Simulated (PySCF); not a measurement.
# 15N chemical shifts

Computed data (PySCF 2.14): shieldings: GIAO PBE0/pcSseg-1, GFN2-xTB geometry. Non-relativistic, gas phase, single conformer, fast rotation and ring inversion assumed for equivalent nuclei.

Shieldings were converted by a linear fit to measured shifts: 15N (scatter 6.3 ppm rms vs CH3NO2, solution or neat liquid). Occasional misses reach two or three times the rms, and more in compound classes unlike the fitted ones.

Question: Give the 15N shifts of `c1ccc(-n2cnnc2)cc1`, `CN(C)C[P@H](C)=S`.

Answer: 
```tsv
compound	environment	δ (ppm)
[cH:1]1[cH:2][cH:3][c:4](-[n:5]2[cH:6][n:7][n:8][cH:9]2)[cH:10][cH:11]1	N7/8: pyridine-type nitrogen of an azole (×2)	-52.3
[cH:1]1[cH:2][cH:3][c:4](-[n:5]2[cH:6][n:7][n:8][cH:9]2)[cH:10][cH:11]1	N5: pyrrole-type ring nitrogen	-194.3
CN(C)C[P@H](C)=S	amine nitrogen	-361.0
```

Question: Match the shifts -51.8, -72.2, -233.6, -346.8 ppm to `c1ccc(C2CCC2)nc1`, `C=Cc1ccccc1CN`, `Fc1cncc(F)c1`, `C#C[C@H](C)c1cccn1C`.

Answer: -51.8: Fc1cncc(F)c1 (pyridine-type ring nitrogen); -72.2: c1ccc(C2CCC2)nc1 (pyridine-type ring nitrogen); -233.6: C#C[C@H](C)c1cccn1C (pyrrole-type ring nitrogen); -346.8: C=Cc1ccccc1CN (amine nitrogen).

Run times: 6 timed runs behind this (PBE0/pcSseg-1 NMR shielding; inputs of 11 to 21 atoms) needed 23 s to 2.1 min of wall time each (median 42 s), on one thread of Arm Neoverse V1 (where recorded). Some hosts were shared with other jobs, which can slow a run.
